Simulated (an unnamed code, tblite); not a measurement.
Cost and result up the ladder for WO2(CH3)2 (C2H6O2W) (11 atoms). Charge 0, multiplicity 1. Geometry: PBE0-D4/def2-SVP.

```xyz
11

W    -0.197    0.527    0.549
O     0.898    1.305    1.596
O    -1.782    1.061    0.869
C    -0.107   -1.547    0.910
H    -0.351   -1.800    1.954
H     0.913   -1.914    0.699
H    -0.826   -2.070    0.254
C     0.295    1.044   -1.434
H    -0.398    0.539   -2.130
H     1.330    0.726   -1.655
H     0.226    2.129   -1.612
```

The unnamed code on 4 threads of Intel Xeon 6975P-C on a shared host; xTB runs through tblite. Times are rough, summed over both states, and most runs start from the orbitals of an earlier one. PBE0-D4/def2-TZVP serves as the yardstick here, not as an exact answer. The other state is a doublet.

In the def2 sets W takes a core potential; there is no spin–orbit coupling. The xTB rows come from tblite. HOMO above LUMO, or a gap near zero within one spin, warns that the state may not be the lowest or that an electron is smeared out.

Raw xTB energies of ions are shifted by several eV.

| level | functions | wall time | vertical IE (eV) | difference from PBE0-D4/def2-TZVP (eV) | remarks |
| --- | --- | --- | --- | --- | --- |
| GFN2-xTB | 31 | – | 13.80 | 3.18 | – |
| GFN1-xTB | 37 | – | 14.85 | 4.24 | – |
| PBE-D4/def2-TZVP | 200 | 5 s | 10.19 | -0.42 | gap within one spin near zero (+1 doublet) |
| PBE0-D4/def2-TZVP | 200 | 7.9 s | 10.61 | 0.00 | – |
| r2SCAN-D4/def2-TZVP | 200 | 9.2 s | 10.34 | -0.27 | – |
